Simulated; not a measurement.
Consider the formal exchange of groups at a B–C bond: `O=CB[SiH3]` + `[F][ZnH]` → `[F][Zn][BH][SiH3]` + `C=O`.

Gas-phase electronic energies from the program, PBE0-D4/def2-TZVP geometries. CCSD(T)/CBS is the MP2 limit (def2-TZVPP, def2-QZVPP) plus CCSD(T) − MP2 in def2-TZVPP, frozen cores. This one scheme is used for every species. Functionals use def2-TZVPP. B3LYP here is the variant with VWN-RPA as its local correlation; programs differ in this. HSE06 is defined as in plane-wave codes. Scalar relativity is left out up to krypton. One conformer a species, not always the lowest.

```tsv
level	ΔE (kJ/mol)	difference from CCSD(T)/CBS
BLYP-D4	14.9	11.9
PBE0-D4	9.1	6.1
B3LYP-D4	9.0	6.0
r2SCANh-D4	14.9	11.9
PBE-QIDH	7.3	4.3
B3LYP	7.0	4.0
HSE06	8.5	5.5
CCSD(T)/def2-SVP	2.4	-0.6
HF/def2-QZVPP	-7.4	-10.4
MP2/def2-QZVPP	5.3	2.3
CCSD(T)/CBS	3.0	0
```

Largest T1 diagnostic among the species: 0.021, so the coupled-cluster value is less sure than usual.

From PBE to PBE0 (25 % exact exchange), in def2-TZVPP and without D4, ΔE moves by −8.0 kJ/mol. In def2-TZVPP, CCSD(T) changes the Hartree–Fock value by +13.3 kJ/mol (the triples alone add +4.9 kJ/mol) and MP2 by +14.4 kJ/mol. Leaving LDA and LC-ωPBE aside and taking each functional with its dispersion term where it has one, the values, not all of them listed here, spread over 16.4 kJ/mol, from BHLYP-D4 to r2SCAN-D4. LDA lies +14.0 kJ/mol from PBE without D4.

Wall times of runs on species here (3 to 9 atoms): CCSD(T)/def2-SVP single point (2 runs), 0.3 to 2.7 s each on 2 threads; PBE0-D4/def2-TZVP vibrational analysis (4 runs), 4 s to 2.4 min each on 2 to 4 threads. They ran on various AMD EPYC and Arm Neoverse processors (where recorded). Some hosts were shared, and the program was a development build.
